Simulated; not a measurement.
Start from `CN(C)[Si]N` and change one atom or group to get `CBN(C)C`.

PBE0-D4/def2-TZVP geometries, multiplicity 1. Each molecule was computed in one conformer, which needn't be the lowest.

```
                                        property  `CN(C)[Si]N`
  zero-point energy (PBE0-D4/def2-TZVP) / kJ/mol         286.1
  size of the dipole moment (PBE/def2-TZVPP) / D          2.15
               LUMO energy (PBE/def2-TZVPP) / eV         -1.11
             HOMO–LUMO gap (PBE/def2-TZVPP) / eV          4.06
               HOMO energy (PBE/def2-TZVPP) / eV         -5.16
size of the dipole moment (B3LYP/def2-TZVPP) / D          2.02
```

**Question.** What does the change do to each property? (An estimate is asked.)

**Answer.** The calculation gave: 
| property | `CBN(C)C` | shift |
| --- | --- | --- |
| zero-point energy (PBE0-D4/def2-TZVP) / kJ/mol | 349.5 | 63.4 |
| size of the dipole moment (PBE/def2-TZVPP) / D | 1.58 | -0.57 |
| LUMO energy (PBE/def2-TZVPP) / eV | -0.25 | 0.86 |
| HOMO–LUMO gap (PBE/def2-TZVPP) / eV | 5.67 | 1.61 |
| HOMO energy (PBE/def2-TZVPP) / eV | -5.92 | -0.76 |
| size of the dipole moment (B3LYP/def2-TZVPP) / D | 1.51 | -0.51 |

With PBE0 the HOMO falls by 0.91 eV and the LUMO rises by 1.01 eV, so the gap widens by about 1.92 eV. PBE moves the HOMO by -0.76 eV and ωB97M-V by -1.06 eV. The zero-point energy changes by 63.4 kJ/mol with +6 modes. Dipoles are sizes alone; their direction can turn.

B3LYP here is the variant with VWN-RPA as its local correlation; programs differ in this.

Positive LUMOs are unbound, so they and the gaps depend on the basis.

Wall-clock times of runs on species here (13 to 15 atoms): PBE0-D4/def2-TZVPP single point (2 runs), 4 to 5.5 s each on 2 to 4 threads; PBE0-D4/def2-TZVP vibrational analysis (2 runs), 2.1 to 3.4 min each on 2 to 4 threads, plus one NVIDIA H100 GPU for one of the runs. The processor was Arm Neoverse V1 (where recorded). Some hosts and some GPUs were shared, so the times are rough. The program was a development build.
